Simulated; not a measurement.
All-electron atom: neutral actinium in [Rn] 6d1 7s2 (the NIST ground configuration). All-electron calculation, scalar-relativistic Kohn-Sham, PBE, spin-polarised, spherical densities, point nucleus; open shells are filled with parallel spins first (spin-orbit coupling, left out, can overturn this in heavy ions). Program: a radial shooting solver on a logarithmic mesh with Libxc functionals.

Normalised radial functions P(r) = r R(r), r in bohr:

r           7s up  7s down    6d up
0.001485   0.0249   0.0243   0.0000
0.001743   0.0273   0.0266   0.0000
0.002045   0.0298   0.0290   0.0000
0.0024     0.0323   0.0315   0.0001
0.002817   0.0346   0.0338   0.0001
0.003305   0.0369   0.0359   0.0001
0.003879   0.0387   0.0378   0.0002
0.004552   0.0401   0.0391   0.0003
0.005342   0.0407   0.0397   0.0004
0.006268   0.0402   0.0392   0.0007
0.007415   0.0383   0.0374   0.0010
0.008702   0.0348   0.0339   0.0015
0.01021    0.0293   0.0285   0.0023
0.01198    0.0215   0.0209   0.0035
0.01406    0.0113   0.0110   0.0052
0.0165    -0.0011  -0.0010   0.0076
0.01937   -0.0152  -0.0148   0.0110
0.02273   -0.0301  -0.0294   0.0158
0.02667   -0.0443  -0.0432   0.0224
0.0313    -0.0555  -0.0541   0.0310
0.03673   -0.0612  -0.0597   0.0420
0.04345   -0.0583  -0.0568   0.0561
0.05099   -0.0449  -0.0438   0.0715
0.05983   -0.0209  -0.0204   0.0873
0.07021    0.0115   0.0112   0.1014
0.0824     0.0465   0.0453   0.1102
0.09669    0.0750   0.0731   0.1093
0.1135     0.0866   0.0845   0.0944
0.1332     0.0729   0.0710   0.0623
0.1563     0.0319   0.0311   0.0135
0.1834    -0.0275  -0.0268  -0.0462
0.2169    -0.0886  -0.0864  -0.1078
0.2546    -0.1198  -0.1168  -0.1486
0.2987    -0.1046  -0.1020  -0.1556
0.3506    -0.0404  -0.0393  -0.1192
0.4114     0.0531   0.0519  -0.0411
0.4828     0.1385   0.1351   0.0627
0.5665     0.1753   0.1710   0.1657
0.6648     0.1389   0.1354   0.2372
0.7802     0.0338   0.0328   0.2516
0.9156    -0.1046  -0.1023   0.1974
1.074     -0.2236  -0.2182   0.0813
1.271     -0.2751  -0.2680  -0.0837
1.492     -0.2284  -0.2217  -0.2516
1.75      -0.0944  -0.0902  -0.4008
2.054      0.0936   0.0938  -0.5090
2.41       0.2886   0.2840  -0.5652
2.829      0.4464   0.4380  -0.5704
3.319      0.5391   0.5296  -0.5348
3.895      0.5577   0.5506  -0.4707
4.571      0.5078   0.5063  -0.3880
5.364      0.4089   0.4139  -0.2970
6.346      0.2856   0.2953  -0.2056
7.447      0.1792   0.1902  -0.1331
8.739      0.0987   0.1080  -0.0786
10.26      0.0467   0.0529  -0.0415
12.03      0.0186   0.0220  -0.0192
14.12      0.0061   0.0076  -0.0076

7s up: eigenvalue -4.112 eV, 6 radial nodes at r = 0.0163, 0.0665, 0.171, 0.377, 0.812, 1.90 bohr, <r> = 4.30 bohr, 90 % of the charge inside 6.26 bohr. 7s down: eigenvalue -3.723 eV, 6 radial nodes at r = 0.0163, 0.0665, 0.171, 0.377, 0.812, 1.90 bohr, <r> = 4.38 bohr, 90 % of the charge inside 6.40 bohr. 6d up: eigenvalue -2.441 eV, 3 radial nodes at r = 0.162, 0.440, 1.17 bohr, <r> = 3.52 bohr, 90 % of the charge inside 5.54 bohr.

Timing: the run behind this took 0.35 s of wall time on one thread (processor not recorded).
